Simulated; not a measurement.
`C=[CH][SnH2][CH3]` and `C=[CH][SnH2][Cl]` differ in one atom or group.

PBE0-D4/def2-TZVP geometries, multiplicity 1. Each molecule was computed in one conformer, which needn't be the lowest.

Elements past krypton have def2 core potentials.

| property | `C=[CH][SnH2][CH3]` |
| --- | --- |
| LUMO energy (PBE0/def2-TZVPP) / eV | -0.21 |
| LUMO energy (ωB97M-V/def2-TZVPP) / eV | 1.63 |
| size of the dipole moment (PBE/def2-TZVPP) / D | 0.72 |
| HOMO–LUMO gap (B3LYP/def2-TZVPP) / eV | 7.14 |
| LUMO energy (PBE/def2-TZVPP) / eV | -1.22 |
| HOMO energy (PBE0/def2-TZVPP) / eV | -7.81 |

**Question.** What does the change do to each property? (Best estimate.)

**Answer.** The calculation gave: 
```json
{"property": "LUMO energy (PBE0/def2-TZVPP) / eV", "`C=[CH][SnH2][Cl]`": "-1.04", "shift": "-0.83"}
{"property": "LUMO energy (ωB97M-V/def2-TZVPP) / eV", "`C=[CH][SnH2][Cl]`": "0.84", "shift": "-0.79"}
{"property": "size of the dipole moment (PBE/def2-TZVPP) / D", "`C=[CH][SnH2][Cl]`": "2.86", "shift": "2.14"}
{"property": "HOMO–LUMO gap (B3LYP/def2-TZVPP) / eV", "`C=[CH][SnH2][Cl]`": "6.78", "shift": "-0.36"}
{"property": "LUMO energy (PBE/def2-TZVPP) / eV", "`C=[CH][SnH2][Cl]`": "-1.97", "shift": "-0.75"}
{"property": "HOMO energy (PBE0/def2-TZVPP) / eV", "`C=[CH][SnH2][Cl]`": "-8.29", "shift": "-0.48"}
```

With PBE0 the HOMO falls by 0.48 eV and the LUMO falls by 0.83 eV, so the gap narrows by about 0.35 eV. PBE moves the HOMO by -0.30 eV and ωB97M-V by -0.45 eV. The zero-point energy changes by -90.9 kJ/mol with -9 modes. Dipoles are sizes alone; their direction can turn.

B3LYP here is the variant with VWN-RPA as its local correlation; programs differ in this.

Positive LUMOs are unbound, so they and the gaps depend on the basis.

Wall-clock times of runs on species here (9 to 12 atoms): PBE0-D4/def2-TZVPP single point (2 runs), 1.6 to 2 s each; B97M-V/def2-TZVPP single point (2 runs), 4.1 to 4.5 s each; wB97M-V/def2-TZVPP single point (2 runs), 6.5 to 7 s each; PBE0-D4/def2-TZVP relaxation (2 runs), 16 to 43 s each; PBE0-D4/def2-TZVP vibrational analysis (2 runs), 77 s to 1.9 min each. They ran on 4 threads of Intel Xeon Platinum 8488C or Intel Xeon Platinum 8581C. The hosts were shared, and the program was a development build.
